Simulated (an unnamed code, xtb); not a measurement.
# Ranking isomers of C4H14Si2

8 gas-phase structures of C4H14Si2, from a drawn sample of its isomers (lower ones may exist). Each was relaxed with GFN2-xTB; where two conformers were screened, the lower at r2SCAN-D4/def2-SVP//GFN2-xTB is listed:

A. `CC(C)(C)[SiH2][SiH3]`, a singlet
B. `CC[Si@H](C)C[SiH3]`, a singlet
C. `CCCC([SiH3])[SiH3]`, a singlet
D. `CC[SiH2][C@H](C)[SiH3]`, a singlet
E. `CCC[SiH2]C[SiH3]`, a singlet
F. `CC[C@@H]([SiH3])C[SiH3]`, a singlet
G. `CC[SiH2]CC[SiH3]`, a singlet
H. `CC(C)[SiH2]C[SiH3]`, a singlet

Q: Estimate their order in r2SCAN-D4/def2-SVP//GFN2-xTB energy at these geometries, lowest first.

A: Calculated order at r2SCAN-D4/def2-SVP//GFN2-xTB: B (0.000), E (0.383), H (0.431), D (0.562), G (0.678), A (0.771), C (0.849), F (1.008) eV.

Energies above the lowest of each column, in eV; the last columns are at r2SCAN-D4/def2-SVP geometries and were run for some of them only (a dash: not run or not comparable):

```
structure  GFN2-xTB  HF/STO-3G  r2SCAN-D4/def2-SVP//GFN2-xTB  r2SCAN-D4/def2-SVP  CCSD(T)/def2-SVP + ΔMP2/def2-TZVPP
        B     0.407      0.000                         0.000               0.000                               0.000
        E     0.176      0.407                         0.383               0.391                               0.414
        H     0.186      0.491                         0.431               0.433                               0.447
        D     0.290      0.597                         0.562               0.555                                   –
        G     0.328      0.589                         0.678               0.672                                   –
        A     0.147      0.783                         0.771                   –                                   –
        C     0.000      0.939                         0.849                   –                                   –
        F     0.034      1.062                         1.008                   –                                   –
```

CCSD(T)/def2-SVP + ΔMP2/def2-TZVPP puts B lowest of those it was run on; GFN2-xTB picks C. Some further structures that were screened fall inside this span and aren't listed. Flexible structures stand in one conformer each, not always the lowest. Frequencies (GFN2-xTB) were run for B, E, H alone. ΔMP2 is the change of the MP2 energy from the smaller to the larger basis.

Over these structures GFN2-xTB departs from r2SCAN-D4/def2-SVP//GFN2-xTB by 0.320 eV on average once a common shift is removed. The r2SCAN-D4/def2-SVP//GFN2-xTB energy: about 2.7 s on a shared host (unnamed code, xtb 6.7.1).

Hardware for the timed runs behind this: 4 threads of Arm Neoverse V1. The machines were shared with other jobs. The unnamed code was a development build.
